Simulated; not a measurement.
The radium ion Ra2+, configuration [Hg] 6p4 7p2 (not the ground configuration). Calculated with a radial shooting solver on a logarithmic mesh with Libxc functionals: Dirac Kohn-Sham, RPBE, spin-unpolarised, spherical densities, point nucleus; open shells are shared between the two j in proportion to 2j + 1.

Unscreened Slater integrals over Kohn-Sham orbitals (eV). Large and small components are both included.

integral           value
F0(7p3/2,7p3/2)   5.3779
F2(7p3/2,7p3/2)   3.0267
F0(7p3/2,7p1/2)   5.5674
G2(7p3/2,7p1/2)   3.0263
F0(7p3/2,6p3/2)   6.5979
F2(7p3/2,6p3/2)   1.9363
G0(7p3/2,6p3/2)  0.35032
G2(7p3/2,6p3/2)  0.50137
F0(7p3/2,6p1/2)   6.6825
G2(7p3/2,6p1/2)  0.52678
F0(7p1/2,7p1/2)   5.7937
F0(7p1/2,6p3/2)   7.0362
G2(7p1/2,6p3/2)  0.55239
F0(7p1/2,6p1/2)   7.1310
G0(7p1/2,6p1/2)  0.35796
F0(6p3/2,6p3/2)   12.143
F2(6p3/2,6p3/2)   6.6892
F0(6p3/2,6p1/2)   12.733
G2(6p3/2,6p1/2)   6.7221
F0(6p1/2,6p1/2)   13.466

Time and hardware: the run behind this took 0.23 s (wall time) on one thread (processor not recorded).
